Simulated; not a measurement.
Input for the program:
Input:
```yaml
crystal:
  periodic: [false, false, false]
  atoms:
    - {symbol: B, position_ang: [-1.11910595, 0.43366543, 0.05067460]}
    - {symbol: Cl, position_ang: [0.44881581, -0.11025720, -0.01488399]}
    - {symbol: H, position_ang: [-2.03433907, -0.29395469, -0.00034516]}
basis:
  gaussian:
    orbitals: cc-pV_T+d_Z.json
magnetization: {spin_polarized: true, initial_magnetization: 1}
correlation: {method: mp2}
```
The basis file holds cc-pV(T+d)Z in the JSON format of the Basis Set Exchange.

### Question
What is the computed number of basis functions (MP2/cc-pV(T+d)Z)?

### Answer
83

### Question
What is the computed MP2 correlation energy (MP2/cc-pV(T+d)Z)?

### Answer
-0.2652 Eh

### Question
Estimate the total energy that MP2/cc-pV(T+d)Z returns for this input.

### Answer
-485.0216 Eh
